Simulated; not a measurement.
Species: adamantane-like cage (HSi)3(2,2,2-trifluoroethylSi)O6 (charge 0, multiplicity 1).

The numbers are results of B3LYP-D3(BJ)/def2-SVP, not measurements. No frequencies were computed at this level.

Input:
```yaml
crystal:
  periodic: [false, false, false]
  atoms:
    - { symbol: Si, position_ang: [0.059784, 0.4429, 0.217702] }
    - { symbol: Si, position_ang: [0.110993, -1.548383, -1.696888] }
    - { symbol: Si, position_ang: [-1.806901, 0.466859, -1.811346] }
    - { symbol: Si, position_ang: [-1.93622, -1.46392, 0.189218] }
    - { symbol: O, position_ang: [0.955798, -0.559552, -0.694561] }
    - { symbol: O, position_ang: [-0.846729, 1.334329, -0.809057] }
    - { symbol: O, position_ang: [-0.969259, -0.482454, 1.078865] }
    - { symbol: O, position_ang: [-2.726364, -0.469962, -0.838976] }
    - { symbol: O, position_ang: [-0.933119, -2.359222, -0.737595] }
    - { symbol: O, position_ang: [-0.80996, -0.552491, -2.608095] }
    - { symbol: H, position_ang: [0.96773, -2.395156, -2.460516] }
    - { symbol: H, position_ang: [-2.572752, 1.301326, -2.678828] }
    - { symbol: H, position_ang: [-2.806146, -2.244022, 1.007609] }
    - { symbol: C, position_ang: [1.049879, 1.567342, 1.330706] }
    - { symbol: C, position_ang: [2.285449, 0.849961, 1.751287] }
    - { symbol: F, position_ang: [3.158215, 0.681242, 0.749042] }
    - { symbol: F, position_ang: [2.965286, 1.501428, 2.716503] }
    - { symbol: F, position_ang: [2.033761, -0.370551, 2.247796] }
    - { symbol: H, position_ang: [0.483114, 1.817756, 2.220747] }
    - { symbol: H, position_ang: [1.337242, 2.48267, 0.826486] }
basis:
  gaussian: { orbitals: def2-svp }
hamiltonian:
  xc: b3lyp
  dispersion: d3bj
relax:
  max_steps: 150
```

Output:

```
Functional definition: B3LYP
2520 factors; integrals over basis functions are off by at most 3.2e-4 eV
mean field evaluation 1: about -54063.1232 eV, gradient 1.2e2 eV
mean field evaluation 2: about -54038.0924 eV, gradient 1.7e2 eV
mean field evaluation 4: about -54087.6048 eV, gradient 4.5e0 eV
mean field evaluation 8: about -54087.6852 eV, gradient 3.4e-1 eV
mean field evaluation 16: about -54087.6854 eV, gradient 6.3e-5 eV
mean field -54087.68541155 eV, -1987.6857769245 hartree, gradient 6.4e-5 eV, S^2 0.000000; 0 other end points of the search recorded, 0 dependent functions left out
reference -54087.68574637 eV, -1987.6857892289 hartree; 74, 74 occupied and 177, 177 virtual orbitals, 2520 factors
relax step   1: F+E_penalty+E_count = -54089.18952842 eV  Δ(F+E_penalty+E_count) = +0.000e0 eV  max|allowed force component| = 1.939e0 eV/Å  Δτ_max = 0.0000 Å  (28 SCF iters, accepted)
these checks for a lower state are left out or cut short: starts, cluster_reference, orbital_swaps, neighbouring_geometries, increment
2520 factors; integrals over basis functions are off by at most 3.3e-4 eV
mean field -54088.12484048 eV, -1987.7019256397 hartree, gradient 1.8e-5 eV, S^2 0.000000; 0 other end points of the search recorded, 0 dependent functions left out
reference -54088.12517839 eV, -1987.7019380577 hartree; 74, 74 occupied and 177, 177 virtual orbitals, 2520 factors
relax step   2: F+E_penalty+E_count = -54089.60258426 eV  Δ(F+E_penalty+E_count) = -4.131e-1 eV  max|allowed force component| = 9.488e-1 eV/Å  Δτ_max = 0.1026 Å  (29 SCF iters, accepted)
these checks for a lower state are left out or cut short: starts, cluster_reference, orbital_swaps, neighbouring_geometries, increment
2520 factors; integrals over basis functions are off by at most 3.3e-4 eV
mean field -54088.26865035 eV, -1987.7072105551 hartree, gradient 1.4e-5 eV, S^2 0.000000; 0 other end points of the search recorded, 0 dependent functions left out
reference -54088.26898948 eV, -1987.7072230178 hartree; 74, 74 occupied and 177, 177 virtual orbitals, 2520 factors
relax step   3: F+E_penalty+E_count = -54089.72620193 eV  Δ(F+E_penalty+E_count) = -1.236e-1 eV  max|allowed force component| = 1.206e-1 eV/Å  Δτ_max = 0.0735 Å  (29 SCF iters, accepted)
these checks for a lower state are left out or cut short: starts, cluster_reference, orbital_swaps, neighbouring_geometries, increment
2520 factors; integrals over basis functions are off by at most 3.3e-4 eV
mean field evaluation 32: about -54088.2277 eV, gradient 1.2e0 eV
mean field -54088.27307188 eV, -1987.7073730433 hartree, gradient 1.1e-5 eV, S^2 0.000000; 0 other end points of the search recorded, 0 dependent functions left out
reference -54088.27341071 eV, -1987.7073854950 hartree; 74, 74 occupied and 177, 177 virtual orbitals, 2520 factors
relax step   4: F+E_penalty+E_count = -54089.72901226 eV  Δ(F+E_penalty+E_count) = -2.810e-3 eV  max|allowed force component| = 5.800e-2 eV/Å  Δτ_max = 0.0222 Å  (30 SCF iters, accepted)
these checks for a lower state are left out or cut short: starts, cluster_reference, orbital_swaps, neighbouring_geometries, increment
2520 factors; integrals over basis functions are off by at most 3.3e-4 eV
mean field -54088.27472170 eV, -1987.7074336731 hartree, gradient 1.1e-5 eV, S^2 0.000000; 0 other end points of the search recorded, 0 dependent functions left out
reference -54088.27506032 eV, -1987.7074461170 hartree; 74, 74 occupied and 177, 177 virtual orbitals, 2520 factors
relax step   5: F+E_penalty+E_count = -54089.73006714 eV  Δ(F+E_penalty+E_count) = -1.055e-3 eV  max|allowed force component| = 2.732e-2 eV/Å  Δτ_max = 0.0403 Å  (29 SCF iters, accepted)
these checks for a lower state are left out or cut short: starts, cluster_reference, orbital_swaps, neighbouring_geometries, increment
2520 factors; integrals over basis functions are off by at most 3.3e-4 eV
mean field -54088.27513441 eV, -1987.7074488399 hartree, gradient 1.0e-5 eV, S^2 0.000000; 0 other end points of the search recorded, 0 dependent functions left out
reference -54088.27547290 eV, -1987.7074612792 hartree; 74, 74 occupied and 177, 177 virtual orbitals, 2520 factors
relax step   6: F+E_penalty+E_count = -54089.73022076 eV  Δ(F+E_penalty+E_count) = -1.536e-4 eV  max|allowed force component| = 1.002e-2 eV/Å  Δτ_max = 0.0181 Å  (30 SCF iters, accepted)
these checks for a lower state are left out or cut short: starts, cluster_reference, orbital_swaps, neighbouring_geometries, increment
2520 factors; integrals over basis functions are off by at most 3.3e-4 eV
mean field -54088.27530739 eV, -1987.7074551966 hartree, gradient 1.0e-5 eV, S^2 0.000000; 0 other end points of the search recorded, 0 dependent functions left out
reference -54088.27564572 eV, -1987.7074676301 hartree; 74, 74 occupied and 177, 177 virtual orbitals, 2520 factors
relax step   7: F+E_penalty+E_count = -54089.73027405 eV  Δ(F+E_penalty+E_count) = -5.329e-5 eV  max|allowed force component| = 1.020e-2 eV/Å  Δτ_max = 0.0166 Å  (30 SCF iters, accepted)
these checks for a lower state are left out or cut short: starts, cluster_reference, orbital_swaps, neighbouring_geometries, increment
2520 factors; integrals over basis functions are off by at most 3.3e-4 eV
mean field evaluation 64: about -54088.2753 eV, gradient 1.2e-5 eV
mean field -54088.27534078 eV, -1987.7074564237 hartree, gradient 1.2e-5 eV, S^2 0.000000; 0 other end points of the search recorded, 0 dependent functions left out
reference -54088.27567899 eV, -1987.7074688528 hartree; 74, 74 occupied and 177, 177 virtual orbitals, 2520 factors
relax step   8: F+E_penalty+E_count = -54089.73029420 eV  Δ(F+E_penalty+E_count) = -2.015e-5 eV  max|allowed force component| = 6.390e-3 eV/Å  Δτ_max = 0.0098 Å  (24 SCF iters, accepted)
these checks for a lower state are left out or cut short: starts, cluster_reference, orbital_swaps, neighbouring_geometries, increment
2520 factors; integrals over basis functions are off by at most 3.3e-4 eV
mean field -54088.27530318 eV, -1987.7074550420 hartree, gradient 1.0e-5 eV, S^2 0.000000; 0 other end points of the search recorded, 0 dependent functions left out
reference -54088.27564118 eV, -1987.7074674632 hartree; 74, 74 occupied and 177, 177 virtual orbitals, 2520 factors
relax step   9: F+E_penalty+E_count = -54089.73031581 eV  Δ(F+E_penalty+E_count) = -2.161e-5 eV  max|allowed force component| = 4.825e-3 eV/Å  Δτ_max = 0.0137 Å  (30 SCF iters, accepted)
these checks for a lower state are left out or cut short: starts, cluster_reference, orbital_swaps, neighbouring_geometries, increment
2520 factors; integrals over basis functions are off by at most 3.3e-4 eV
mean field -54088.27529595 eV, -1987.7074547763 hartree, gradient 1.0e-5 eV, S^2 0.000000; 0 other end points of the search recorded, 0 dependent functions left out
reference -54088.27563370 eV, -1987.7074671885 hartree; 74, 74 occupied and 177, 177 virtual orbitals, 2520 factors
relax step  10: F+E_penalty+E_count = -54089.73033545 eV  Δ(F+E_penalty+E_count) = -1.964e-5 eV  max|allowed force component| = 5.099e-3 eV/Å  Δτ_max = 0.0137 Å  (30 SCF iters, accepted)
these checks for a lower state are left out or cut short: starts, cluster_reference, orbital_swaps, neighbouring_geometries, increment
2520 factors; integrals over basis functions are off by at most 3.3e-4 eV
mean field -54088.27530402 eV, -1987.7074550729 hartree, gradient 1.1e-5 eV, S^2 0.000000; 0 other end points of the search recorded, 0 dependent functions left out
reference -54088.27564156 eV, -1987.7074674773 hartree; 74, 74 occupied and 177, 177 virtual orbitals, 2520 factors
relax step  11: F+E_penalty+E_count = -54089.73034953 eV  Δ(F+E_penalty+E_count) = -1.408e-5 eV  max|allowed force component| = 6.603e-3 eV/Å  Δτ_max = 0.0110 Å  (24 SCF iters, accepted)
2520 factors; integrals over basis functions are off by at most 3.3e-4 eV
mean field evaluation 96: about -54088.2753 eV, gradient 9.5e-2 eV
mean field -54088.27530402 eV, -1987.7074550729 hartree, gradient 1.1e-5 eV, S^2 0.000000; 1 other end points of the search recorded, 0 dependent functions left out
reference -54088.27564156 eV, -1987.7074674773 hartree; 74, 74 occupied and 177, 177 virtual orbitals, 2520 factors
Total energy: -54089.73068707 eV, -1987.7609394135 hartree
Atom 0 at     0.092796     0.437891     0.237104 Å, force    -0.000718     0.002543     0.001435 eV/Å
Atom 1 at     0.088476    -1.587154    -1.777869 Å, force    -0.001070     0.000514    -0.000059 eV/Å
Atom 2 at    -1.867889     0.501690    -1.841567 Å, force     0.000705     0.001358     0.000420 eV/Å
Atom 3 at    -1.994146    -1.514551     0.184599 Å, force    -0.000311     0.000965    -0.000189 eV/Å
Atom 4 at     0.963974    -0.598840    -0.744207 Å, force     0.000231    -0.000528     0.000436 eV/Å
Atom 5 at    -0.859205     1.348617    -0.800835 Å, force    -0.000258    -0.001669    -0.000589 eV/Å
Atom 6 at    -0.979159    -0.529083     1.086124 Å, force     0.000271    -0.001751    -0.000631 eV/Å
Atom 7 at    -2.804436    -0.476349    -0.853776 Å, force     0.000240    -0.000686     0.000507 eV/Å
Atom 8 at    -0.980896    -2.422598    -0.793638 Å, force     0.000422    -0.000326    -0.000488 eV/Å
Atom 9 at    -0.862923    -0.543012    -2.682313 Å, force     0.000059    -0.000284     0.000241 eV/Å
Atom 10 at     0.929631    -2.461210    -2.596175 Å, force    -0.000005    -0.000002     0.000139 eV/Å
Atom 11 at    -2.658331     1.373575    -2.711921 Å, force     0.000141    -0.000166     0.000008 eV/Å
Atom 12 at    -2.890850    -2.327833     1.006997 Å, force    -0.000006     0.000302    -0.000012 eV/Å
Atom 13 at     1.125917     1.526598     1.329353 Å, force     0.001440     0.000275     0.000663 eV/Å
Atom 14 at     2.392861     0.903473     1.866521 Å, force     0.005493    -0.001569    -0.001369 eV/Å
Atom 15 at     3.287278     0.680389     0.891799 Å, force    -0.006603     0.001557     0.004253 eV/Å
Atom 16 at     2.982986     1.697315     2.777152 Å, force    -0.001310    -0.000397    -0.000076 eV/Å
Atom 17 at     2.143656    -0.275766     2.467956 Å, force    -0.000612     0.004167    -0.003404 eV/Å
Atom 18 at     0.499059     1.829063     2.182638 Å, force     0.001950    -0.000805    -0.002894 eV/Å
Atom 19 at     1.391003     2.437886     0.772157 Å, force    -0.000059    -0.003497     0.001606 eV/Å
Dipole moment:    -0.306099     0.188614    -0.117851 e Å
```

Cost: very roughly 12 core-minutes.
